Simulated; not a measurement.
The radon ion Rn4+, configuration [Hg] 6p2. All-electron calculation, scalar-relativistic Kohn-Sham, exchange-only B88, spin-polarised, spherical densities, finite nucleus; open shells are filled with parallel spins first (spin-orbit coupling, left out, can overturn this in heavy ions); Fermi nuclear charge, rms radius 5.6915 fm. Program: a radial shooting solver on a logarithmic mesh with Libxc functionals.

Unscreened Slater integrals over Kohn-Sham orbitals (hartree). They are taken over the spin-up orbitals. Empty in this configuration: 7s.

\begin{tabular}{lr}
integral & value \\ \hline
F0(6p,6p) & 0.42871 \\
F2(6p,6p) & 0.23745 \\
F0(6p,6s) & 0.46291 \\
G1(6p,6s) & 0.29517 \\
F0(6p,5d) & 0.51800 \\
F2(6p,5d) & 0.17773 \\
G1(6p,5d) & 0.061350 \\
G3(6p,5d) & 0.056066 \\
F0(6p,5p) & 0.53222 \\
F2(6p,5p) & 0.14619 \\
G0(6p,5p) & 0.025929 \\
G2(6p,5p) & 0.035629 \\
F0(6p,7s) & 0.29863 \\
G1(6p,7s) & 0.036966 \\
F0(6s,6s) & 0.51223 \\
F0(6s,5d) & 0.60020 \\
G2(6s,5d) & 0.11676 \\
F0(6s,5p) & 0.62177 \\
G1(6s,5p) & 0.053067 \\
F0(6s,7s) & 0.30849 \\
G0(6s,7s) & 0.018924 \\
F0(5d,5d) & 0.84168 \\
F2(5d,5d) & 0.44497 \\
F4(5d,5d) & 0.30047 \\
F0(5d,5p) & 0.92065 \\
F2(5d,5p) & 0.47519 \\
G1(5d,5p) & 0.58658 \\
G3(5d,5p) & 0.36780 \\
F0(5d,7s) & 0.32828 \\
G2(5d,7s) & 0.019427 \\
F0(5p,5p) & 1.0326 \\
F2(5p,5p) & 0.55778 \\
F0(5p,7s) & 0.33381 \\
G1(5p,7s) & 0.011675 \\
F0(7s,7s) & 0.25317 \\
\end{tabular}

Derived for the open shells (J is the average intra-shell exchange parameter used in DFT+U). 6p: J = F2/5 = 0.04749 hartree.

The run behind this needed 0.29 s on one thread of Arm Neoverse V2. The host was shared with other jobs.
